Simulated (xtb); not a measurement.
The aim was a calculation of Te (SMILES [Te]), triplet, atoms displaced at random by about 0.06 Å a coordinate with GFN2-xTB (xtb 6.7.1).

Here is a job for xtb.
```
$ xtb mol.xyz --gfn 2 --chrg 0 --uhf 2 --opt --alpb css2 --json

# file mol.xyz
1

Te    -0.01304292     0.01590413    -0.02587106
```

What the program printed (banner, timings and long lists left out):

```
   ID    Z sym.   atoms
    1   52 Te     1

           -------------------------------------------------
          |                Calculation Setup                |
           -------------------------------------------------

########################################################################
[ERROR] Program stopped due to fatal error
-2- Could not setup defaults
-1- solv_model_loadInternalParam: solvent: 'css2' is not parametrized
########################################################################
```

### Question
Why isn't this the intended calculation, and what should change?

### Answer
The solvent name is misspelt. The program stops before any SCF cycle: `-1- solv_model_loadInternalParam: solvent: 'css2' is not parametrized`. Mend: a solvent from the ALPB list, or none as in the mended run.
```diff
-$ xtb mol.xyz --gfn 2 --chrg 0 --uhf 2 --opt --alpb css2 --json
+$ xtb mol.xyz --gfn 2 --chrg 0 --uhf 2 --opt --json
```
The mended run converges to -3.00728 Eh.
